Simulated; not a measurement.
Reaction (cleavage of the In–Ga bond): `[CH3][In]([OH])[GaH2]` + NH₃ → `[CH3][In]([NH2])[OH]` + `[GaH3]`

Isolated molecules relaxed with PBE0-D4/def2-TZVP; ΔE leaves out vibrations. CBS: MP2 limit from def2 TZ/QZ plus the TZ coupled-cluster correction, frozen cores. This one scheme is used for every species. Functionals use def2-TZVPP. B3LYP here is the variant with VWN-RPA as its local correlation; programs differ in this. def2 core potentials past Kr. For Ga, In outer-core shells are correlated without core-valence functions, which leaves a few kJ/mol of doubt a bond. Scalar relativity is left out up to krypton. One conformer a species, not always the lowest.

`[CH3][In]([OH])[GaH2]`:

Z-matrix (Å, degrees):
```
C
In 1 2.148
H 1 1.090 2 108.3
H 1 1.091 2 110.9 3 -120.2
H 1 1.091 2 110.5 3 119.8
O 2 2.008 1 106.3 3 -2.8
Ga 2 2.622 1 136.8 3 177.3
H 6 0.959 2 115.0 1 180.0
H 7 1.577 2 121.6 1 89.7
H 7 1.577 2 121.6 1 -90.3
```

NH₃:

Cartesian coordinates in Å:
```
N 0.061 -0.261 -0.086
H -0.937 -0.119 0.002
H 0.471 -0.058 0.817
H 0.405 0.438 -0.733
```

`[CH3][In]([NH2])[OH]`:

Z-matrix (Å, degrees):
```
C
In 1 2.128
H 1 1.089 2 109.1
H 1 1.090 2 110.3 3 120.5
H 1 1.090 2 109.9 3 -119.6
N 2 2.021 1 130.5 3 -161.1
O 2 1.997 1 117.3 3 12.9
H 6 1.009 2 118.6 1 -162.7
H 6 1.009 2 119.4 1 -24.9
H 7 0.959 2 113.5 1 -176.6
```

`[GaH3]`:

Z-matrix (Å, degrees):
```
Ga
H 1 1.568
H 1 1.568 2 120.0
H 1 1.568 2 120.0 3 -179.9
```

(1) Is it downhill or uphill in electronic energy at CCSD(T)/CBS, and by how much? (An estimate is asked.)

(2) What do these levels give: CAM-B3LYP-D4, B2PLYP, BLYP, r2SCAN, B3LYP, CAM-B3LYP? (An estimate is asked.)

Largest T1 diagnostic among the species: 0.015.

## Answers

(1) The program gave: Uphill: ΔE = +12.8 kcal/mol.

(2) The calculation gave: CAM-B3LYP-D4 12.1, B2PLYP 13.1, BLYP 14.7, r2SCAN 14.0, B3LYP 14.3, CAM-B3LYP 11.9 kcal/mol.

Leaving LDA and LC-ωPBE aside and taking each functional with its dispersion term where it has one, the values, not all of them listed here, spread over 4.1 kcal/mol, from ωB97X-V to PBE-D4. LDA lies −0.9 kcal/mol from PBE without D4. From BLYP to BHLYP (50 % exact exchange), in def2-TZVPP and without D4, ΔE moves by −1.4 kcal/mol.

Wall times of runs on species here (4 to 10 atoms): PBE0-D4/def2-TZVPP single point (4 runs), 0.46 to 5 s each on 2 to 4 threads; LC-wPBE/def2-TZVPP single point (3 runs), 0.75 to 4.1 s each on 2 to 4 threads; CCSD(T)/def2-TZVPP single point (4 runs), 1.6 s to 1.7 min each on 2 to 4 threads, plus one NVIDIA H100 GPU for one of the runs; PBE0-D4/def2-TZVP vibrational analysis (4 runs), 7.5 to 97 s each on 2 to 4 threads, plus one NVIDIA H100 GPU for one of the runs. They ran on AMD EPYC 7R13 or Arm Neoverse V2 (where recorded). Some hosts and some GPUs were shared, and the program was a development build.
